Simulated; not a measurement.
Harmonic frequencies (cm⁻¹) at PBE0-D4/def2-TZVP from the program: 136, 156, 200, 307, 525, 709, 788, 844, 939, 1101, 1280, 1369, 1803, 2980, 3123.

Each molecule was computed in one conformer, which needn't be the lowest.

Question: Which molecule is it?
A. `S=COC=S`
B. `F[CH](F)[GeH3]`
C. `BN=CO`
D. `O=CSC=S`

Answer: D.

Wall-clock times of runs on species here: PBE0-D4/def2-TZVP vibrational analysis (4 runs), 2 to 2.4 min each. They ran on 2 threads of various AMD EPYC and Arm Neoverse processors. Shared hosts; development build.
